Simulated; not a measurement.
Species: Og I. Configuration: [Rn] 5f14 6d10 7s2 7p6 (a chosen configuration; the ground configuration is not known). All-electron calculation, scalar-relativistic Kohn-Sham, BLYP, spin-polarised, spherical densities, point nucleus. Program: a radial shooting solver on a logarithmic mesh with Libxc functionals.

Unscreened Slater integrals over Kohn-Sham orbitals (hartree). They are taken over the spin-up orbitals.

| integral | value |
|---|---|
| F0(7p,7p) | 0.33318 |
| F2(7p,7p) | 0.17978 |
| F0(7p,7s) | 0.38912 |
| G1(7p,7s) | 0.17518 |
| F0(7p,6d) | 0.40989 |
| F2(7p,6d) | 0.13896 |
| G1(7p,6d) | 0.052794 |
| G3(7p,6d) | 0.044542 |
| F0(7p,6p) | 0.42163 |
| F2(7p,6p) | 0.10509 |
| G0(7p,6p) | 0.015382 |
| G2(7p,6p) | 0.021735 |
| F0(7s,7s) | 0.50831 |
| F0(7s,6d) | 0.57087 |
| G2(7s,6d) | 0.19224 |
| F0(7s,6p) | 0.60529 |
| G1(7s,6p) | 0.085419 |
| F0(6d,6d) | 0.69214 |
| F2(6d,6d) | 0.37403 |
| F4(6d,6d) | 0.25488 |
| F0(6d,6p) | 0.77089 |
| F2(6d,6p) | 0.39417 |
| G1(6d,6p) | 0.45319 |
| G3(6d,6p) | 0.28869 |
| F0(6p,6p) | 0.89734 |
| F2(6p,6p) | 0.49290 |

Cost: the run behind this took 0.41 s on one thread (processor not recorded).
